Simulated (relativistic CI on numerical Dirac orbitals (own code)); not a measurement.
## Electric-dipole transitions in Rf²⁷⁺

These numbers are calculated, not measured: Dirac-Coulomb-Breit CI, KLI orbitals optimised for each configuration, QED by a radiative potential, unscaled Slater integrals (own radial code, finite nucleus).

Configuration list (outside the closed core [Kr] 4d10 4f14): 5s2 5p6 5d9, 5s2 5p6 5d8 5f, 5s2 5p5 5d10, 5s2 5p6 5d8 6s, 5s2 5p6 5d8 5g, 5s2 5p5 5d9 5f, 5s 5p6 5d10, 5s2 5p6 5d8 6p, 5s2 5p6 5d7 5f 6s, 5s2 5p5 5d9 5g, 5s2 5p6 5d7 6s 6p, 5s 5p6 5d9 5f, 5s2 5p6 5d8 6d, 5s2 5p5 5d9 6s, 5s2 5p6 5d7 6s2, 5s2 5p6 5d6 5f 6s2, 5s2 5p6 5d6 5g 6s2, 5s2 5p5 5d7 5f 6s2. Double excitations out of closed p, d and f shells are left out; levels of such configurations are missing from the list, as are those of other unlisted configurations, and high levels can miss mixing partners.

| λ vac (nm) | Lower | Upper | A (s⁻¹) | E lower (cm⁻¹) | E upper (cm⁻¹) |
| --- | --- | --- | --- | --- | --- |
| 3.6579 | 5s2 5p6 5d9 2D_5/2 [1] | 5s2 5p5 5d9 6s 2F°_7/2 [187] | 1.71e+12 | 0 | 2733773 |
| 4.2353 | 5s2 5p6 5d9 2D_3/2 [2] | 5s2 5p5 5d10 2P°_1/2 [142] | 5.79e+12 | 183843 | 2544964 |
| 4.5431 | 5s2 5p6 5d9 2D_3/2 [2] | 5s2 5p6 5d8 6p 2F°_5/2 [135] | 1.10e+12 | 183843 | 2384993 |
| 4.5601 | 5s2 5p6 5d9 2D_5/2 [1] | 5s2 5p6 5d8 6p 2D°_5/2 [121] | 8.73e+11 | 0 | 2192954 |
| 4.5823 | 5s2 5p6 5d9 2D_5/2 [1] | 5s2 5p6 5d8 6p 2D°_5/2 [119] | 8.64e+11 | 0 | 2182312 |
| 5.0590 | 5s2 5p6 5d9 2D_5/2 [1] | 5s2 5p6 5d8 6p 2F°_7/2 [112] | 2.14e+12 | 0 | 1976692 |
| 5.0638 | 5s2 5p6 5d9 2D_5/2 [1] | 5s2 5p6 5d8 6p 2P°_3/2 [111] | 1.97e+12 | 0 | 1974813 |
| 5.0922 | 5s2 5p6 5d9 2D_3/2 [2] | 5s2 5p6 5d8 6p 2D°_3/2 [115] | 2.99e+12 | 183843 | 2147633 |
| 5.1003 | 5s2 5p6 5d9 2D_5/2 [1] | 5s2 5p6 5d8 6p 2D°_5/2 [109] | 1.76e+12 | 0 | 1960658 |
| 5.5738 | 5s2 5p6 5d9 2D_5/2 [1] | 5s2 5p6 5d8 5f 2F°_7/2 [98] | 7.26e+12 | 0 | 1794106 |
| 5.5760 | 5s2 5p6 5d9 2D_3/2 [2] | 5s2 5p6 5d8 5f 2F°_5/2 [113] | 8.02e+12 | 183843 | 1977250 |
| 5.5773 | 5s2 5p6 5d9 2D_5/2 [1] | 5s2 5p6 5d8 5f 2P°_3/2 [97] | 7.24e+12 | 0 | 1792966 |
| 5.6114 | 5s2 5p6 5d9 2D_5/2 [1] | 5s2 5p6 5d8 5f 2D°_5/2 [94] | 5.99e+12 | 0 | 1782084 |
| 5.6695 | 5s2 5p6 5d9 2D_3/2 [2] | 5s2 5p6 5d8 6p 4D°_3/2 [107] | 1.39e+12 | 183843 | 1947657 |
| 5.6912 | 5s2 5p6 5d9 2D_3/2 [2] | 5s2 5p6 5d8 5f 2D°_3/2 [106] | 4.65e+12 | 183843 | 1940926 |
| 6.1890 | 5s2 5p6 5d9 2D_3/2 [2] | 5s2 5p6 5d8 5f 2P°_1/2 [100] | 2.46e+12 | 183843 | 1799602 |
| 7.0884 | 5s2 5p6 5d8 5f 2I°_13/2 [7] | 5s2 5p6 5d8 5g 2K_15/2 [196] | 9.76e+11 | 1336499 | 2747252 |
| 7.2073 | 5s2 5p6 5d8 5f 2I°_13/2 [7] | 5s2 5p5 5d9 5f 4G_11/2 [183] | 3.58e+11 | 1336499 | 2723988 |
| 7.2612 | 5s2 5p6 5d8 5f 4I°_15/2 [13] | 5s2 5p5 5d9 5f 4H_13/2 [192] | 4.57e+11 | 1364123 | 2741305 |
| 7.2661 | 5s2 5p6 5d8 5f 4I°_15/2 [13] | 5s2 5p6 5d8 5g 4K_17/2 [191] | 1.01e+12 | 1364123 | 2740368 |

Terms are leading LS components. Brackets give the number of a level in order of energy, since labels repeat. The list gives strong lines, with weight on those to low levels, without lines whose two gauges differ by over a factor of 2.5, among the lowest 200 of 3147 levels, so that lines to higher ones, which can be the strongest, are missing. Levels whose partners in the same complex of configurations lie outside the list can be far off, and so can their lines. Rates are taken at the computed energies, electric ones in the length gauge.

At this charge energies of transitions that change n are usually good to better than 1 %, and those within a shell (Δn = 0) to a few per cent.

(1) From the table, what is the radiative lifetime of 5s2 5p5 5d9 6s 2F°_7/2?

Answers

(1) The listed rates from this level add up to about 1.71e+12 s⁻¹, 99 % of its decay; with all channels τ = 5.77e-13 s.

LS names give the leading component of a level, which can be under half, so a name can repeat, a term be missing and a line seem to break the LS rules.

Time and hardware: the calculation behind this needed 4.6 s of wall time on one thread of Arm Neoverse N1. The host was shared with other jobs, which can slow a run.
